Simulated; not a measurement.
One geometry of WO2(SMe)2 (C2H6O2S2W), several levels of theory.

```yaml
crystal:
  periodic: [false, false, false]
  atoms:
    - {symbol: C, position_ang: [0.252589, 2.220351, 0.343084]}
    - {symbol: C, position_ang: [-0.357649, -1.471302, -1.681229]}
    - {symbol: O, position_ang: [-0.302637, -1.592590, 3.008033]}
    - {symbol: O, position_ang: [1.646260, -0.816069, 1.034386]}
    - {symbol: S, position_ang: [-0.702200, 1.419108, 1.703251]}
    - {symbol: S, position_ang: [-1.219402, -2.000094, -0.138491]}
    - {symbol: W, position_ang: [-0.023977, -0.814610, 1.492358]}
    - {symbol: H, position_ang: [1.333373, 2.009533, 0.453320]}
    - {symbol: H, position_ang: [0.071725, 3.308077, 0.433281]}
    - {symbol: H, position_ang: [-0.101330, 1.880665, -0.648764]}
    - {symbol: H, position_ang: [-0.598765, -0.420008, -1.928622]}
    - {symbol: H, position_ang: [-0.735209, -2.124600, -2.490648]}
    - {symbol: H, position_ang: [0.737221, -1.598471, -1.579968]}
basis:
  gaussian: {orbitals: def2-TZVP, initial_orbitals: start.molden}
hamiltonian: {xc: {name: r2SCAN0}, dispersion: d4}
scf: {omitted_lower_state_checks: [starts]}
output: {orbitals: {seedname: orbitals}}
```

The file start.molden holds the orbitals of an earlier run on this structure, at another level or in another basis.

```sh
$ dft run in.yaml --threads 4 --pin off --events-out ev --progress --plain --max-ram 4787MiB
```

Output, abridged:

```
Functional definition: r2SCAN0
1868 factors; their error is unknown
mean field evaluation 1: about -29763.9559 eV, gradient 9.1e0 eV
mean field evaluation 2: about -29764.0098 eV, gradient 6.5e-2 eV
mean field evaluation 4: about -29764.0542 eV, gradient 2.3e-4 eV
mean field -29764.05424344 eV, -1093.8088186457 hartree, gradient 1.5e-5 eV, S^2 0.000000; 0 other end points of the search recorded, 0 dependent functions left out
reference -29764.05425447 eV, -1093.8088190513 hartree; 40, 40 occupied and 234, 234 virtual orbitals, 1868 factors
Total energy: -29764.18434487 eV, -1093.8135997851 hartree
Checks for a lower state left out: starts
```

Run time 12 s (4 threads of Arm Neoverse V1 on a shared host), peak host memory 1.1 GiB.

The first input with `correlation: {method: mp2}` and without the key `hamiltonian` (abridged; 8.5 s):

```
Functional definition: HF
mean field -29677.87572536 eV, -1090.6418165202 hartree, gradient 1.9e-6 eV, S^2 0.000000
14 core orbitals not correlated: weight in the atoms' cores, before any rotation towards them, 1.000 or more for the frozen orbitals, at most 0.000 for the correlated occupied ones
second order -44.54047862 eV of doubles, -0.00000000 eV of singles
Total energy: -29722.41620398 eV, -1092.2786489189 hartree
Checks for a lower state left out: starts
```

The first input with `gaussian: {orbitals: def2-SVP, initial_orbitals: start.molden}`, `correlation: {method: ccsd_t}` and without the key `hamiltonian` (abridged; 73 s):

```
Functional definition: HF
mean field -29661.90596807 eV, -1090.0549387647 hartree, gradient 3.4e-6 eV, S^2 0.000000
14 core orbitals not correlated: weight in the atoms' cores, before any rotation towards them, 1.000 or more for the frozen orbitals, at most 0.000 for the correlated occupied ones
second order -36.72310862 eV of doubles, -0.00000000 eV of singles
cycle   1  -33.48583952 eV  change     3.2e0 eV  update   3.3e-1
cycle   2  -35.54145905 eV  change    -2.1e0 eV  update   2.3e-1
cycle   3  -36.01892834 eV  change   -4.8e-1 eV  update   4.6e-2
cycle   4  -36.03234338 eV  change   -1.3e-2 eV  update   1.9e-2
cycle   5  -36.02014841 eV  change    1.2e-2 eV  update   5.4e-3
cycle   6  -36.02493026 eV  change   -4.8e-3 eV  update   2.3e-3
cycle   7  -36.02303560 eV  change    1.9e-3 eV  update   8.7e-4
cycle   8  -36.02214884 eV  change    8.9e-4 eV  update   4.0e-4
cycle   9  -36.02233532 eV  change   -1.9e-4 eV  update   1.8e-4
cycle  10  -36.02249445 eV  change   -1.6e-4 eV  update   6.3e-5
cycle  11  -36.02244071 eV  change    5.4e-5 eV  update   3.3e-5
cycle  12  -36.02237750 eV  change    6.3e-5 eV  update   1.6e-5
perturbative correction -1.82991562 eV, -0.0672481585 hartree
Total energy: -29699.75826119 eV, -1091.4459848795 hartree
Checks for a lower state left out: starts
```

First input, but with `hamiltonian: {xc: pbe, dispersion: d4}`, `output: {forces: true, orbitals: {seedname: orbitals}}` (abridged; 5.5 s):

```
Functional definition: PBE
mean field -29756.24479398 eV, -1093.5218266715 hartree, gradient 1.2e-5 eV, S^2 0.000000
Total energy: -29756.66982075 eV, -1093.5374461174 hartree
Atom 0 force     0.118832     0.086674    -0.167224 eV/Å
Atom 1 force     0.111139     0.062416    -0.185705 eV/Å
Atom 2 force     0.011126     0.023358    -0.053079 eV/Å
Atom 3 force    -0.045045     0.002607     0.007888 eV/Å
Atom 4 force     0.119858    -0.078638    -0.124898 eV/Å
Atom 5 force     0.141611     0.119084    -0.016472 eV/Å
Atom 6 force    -0.081026     0.041610    -0.048753 eV/Å
Atom 7 force    -0.335846     0.050000    -0.015196 eV/Å
Atom 8 force     0.042479    -0.297148    -0.016122 eV/Å
Atom 9 force     0.095779     0.098641     0.310379 eV/Å
Atom 10 force     0.062377    -0.319244     0.086156 eV/Å
Atom 11 force     0.097592     0.177580     0.232046 eV/Å
Atom 12 force    -0.338877     0.033059    -0.009020 eV/Å
Dipole moment:    -0.109480     0.491555    -0.866312 e Å
Checks for a lower state left out: starts
```

First input, but with `gaussian: {orbitals: def2-SVP, initial_orbitals: start.molden}`, `hamiltonian: {xc: pbe0, dispersion: d4}` (abridged; 3.5 s):

```
Functional definition: PBE0
mean field -29740.46893212 eV, -1092.9420744417 hartree, gradient 8.8e-5 eV, S^2 0.000000
Total energy: -29740.83792093 eV, -1092.9556345300 hartree
Checks for a lower state left out: starts
```

The first input with `hamiltonian: {xc: {name: BHLYP}, dispersion: d4}` (abridged; 8 s):

```
Functional definition: BHLYP
mean field -29762.66675241 eV, -1093.7578292911 hartree, gradient 8.9e-6 eV, S^2 0.000000
Total energy: -29763.26894120 eV, -1093.7799593208 hartree
Checks for a lower state left out: starts
```

The first input with `hamiltonian: {xc: r2scan, dispersion: d4}` (abridged; 10 s):

```
Functional definition: r2SCAN
mean field -29767.60153361 eV, -1093.9391791552 hartree, gradient 2.1e-5 eV, S^2 0.000000
Total energy: -29767.70907086 eV, -1093.9431310762 hartree
Checks for a lower state left out: starts
```

Geometry: PBE-D4/def2-SVP.

In the def2 sets W takes a core potential; there is no spin–orbit coupling. Correlated methods freeze 14 core orbitals; core or outer-core shells of W are correlated, in sets that lack core-valence functions. At MP2/def2-TZVP, CCSD(T)/def2-SVP the test of the restricted singlet for broken spin symmetry was undecided. No other spin state of charge 0 was run.
